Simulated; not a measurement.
Reaction (redistribution): `C=N[SiH2]F` + `BC(=C)[O][GeH3]` → `BC(=C)O[SiH2]F` + `C=[N][GeH3]`

Calculated with an electronic-structure code (gas phase, PBE0-D4/def2-TZVP geometries, no zero-point term in ΔE). CCSD(T)/CBS adds triple-zeta CCSD(T) − MP2 to the extrapolated MP2 energy (def2 sets, frozen cores). DFT in def2-TZVPP. B3LYP here is the variant with VWN-RPA as its local correlation; programs differ in this. For Ge outer-core shells are correlated without core-valence functions, which leaves a few kJ/mol of doubt a bond. Scalar relativity is left out up to krypton. Each species was taken in one conformer, which may not be the lowest.

(1) Is it downhill or uphill in electronic energy at CCSD(T)/CBS, and by how much? (Estimate.)

(2) What do these levels give: PBE-D4, PBE0-D4, B3LYP-D4, ωB97X-V, ωB97M-V, PBE, r2SCAN, B3LYP, CCSD/def2-TZVPP, SCS-MP2/def2-QZVPP, HF/CBS(def2), MP2/CBS(def2)? (Estimate.)

Largest T1 diagnostic among the species: 0.013.

Results:

(1) Computed: Downhill: ΔE = -26.7 kJ/mol.

(2) Computed: PBE-D4 -20.2, PBE0-D4 -23.0, B3LYP-D4 -22.7, ωB97X-V -23.3, ωB97M-V -24.2, PBE -20.3, r2SCAN -23.5, B3LYP -22.8, CCSD/def2-TZVPP -27.2, SCS-MP2/def2-QZVPP -25.9, HF/CBS(def2) -27.2, MP2/CBS(def2) -26.4 kJ/mol.

Wall-clock times of runs on species here (8 to 12 atoms): PBE-D4/def2-TZVPP single point (4 runs), 1.9 to 2.9 s each; CCSD(T)/def2-TZVPP single point (4 runs), 41 s to 3.8 min each. They ran on 2 to 4 threads of various Arm Neoverse and Intel Xeon processors. The hosts were shared, so the times are rough. The program was a development build.
